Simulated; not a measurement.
Consider the ligand exchange at the Al–C bond: `[CH3][AlH][CH](F)S` + `NC[SiH3]` → `[CH3][AlH][NH]C[SiH3]` + `FCS`.

Calculated with an electronic-structure code (gas phase, PBE0-D4/def2-TZVP geometries, no zero-point term in ΔE). CCSD(T)/CBS adds triple-zeta CCSD(T) − MP2 to the extrapolated MP2 energy (def2 sets, frozen cores). Functionals use def2-TZVPP. B3LYP here is the variant with VWN-RPA as its local correlation; programs differ in this. HSE06 is defined as in plane-wave codes. One conformer a species, not always the lowest. Close contacts that the SMILES don't draw, and that count in the energies: S···Al 2.59 Å in `[CH3][AlH][CH](F)S`.

Is it downhill or uphill in electronic energy at CCSD(T)/CBS, and by how much? (Best estimate.)

Computed: Downhill: ΔE = -98.7 kJ/mol.

What do these levels give: B97M-V, B3LYP-D4, HSE06-D4, PBE, BLYP, HSE06, LC-ωPBE, HF/def2-SVP, MP2/def2-TZVPP, SCS-MP2/def2-TZVPP, MP2/def2-QZVPP, MP2/CBS(def2)? (Estimate.)

The calculation gave: B97M-V -98.0, B3LYP-D4 -101.9, HSE06-D4 -90.4, PBE -87.7, BLYP -102.0, HSE06 -91.2, LC-ωPBE -96.6, HF/def2-SVP -119.0, MP2/def2-TZVPP -102.9, SCS-MP2/def2-TZVPP -106.4, MP2/def2-QZVPP -101.8, MP2/CBS(def2) -100.5 kJ/mol.

Largest T1 diagnostic among the species: 0.012.

At CCSD(T), def2-SVP lies −7.9 kJ/mol from the extrapolated value and def2-TZVPP −2.4 kJ/mol. In def2-TZVPP, CCSD(T) changes the Hartree–Fock value by +17.1 kJ/mol (the triples alone add +3.5 kJ/mol) and MP2 changes it by +15.4 kJ/mol. From PBE to PBE0 (25 % exact exchange), in def2-TZVPP and without D4, ΔE moves by −3.8 kJ/mol.

Wall-clock times of runs on species here (6 to 15 atoms): LC-wPBE/def2-TZVPP single point (4 runs), 1.4 to 2.9 s each; B3LYP-D4/def2-TZVPP single point (4 runs), 1.9 to 5.5 s each; MP2/def2-QZVPP single point (4 runs), 7 to 25 s each; PBE0-D4/def2-TZVP vibrational analysis (4 runs), 38 s to 2.7 min each. They ran on 2 to 4 threads of various Arm Neoverse and Intel Xeon processors. The hosts were shared, so the times are rough. The program was a development build.
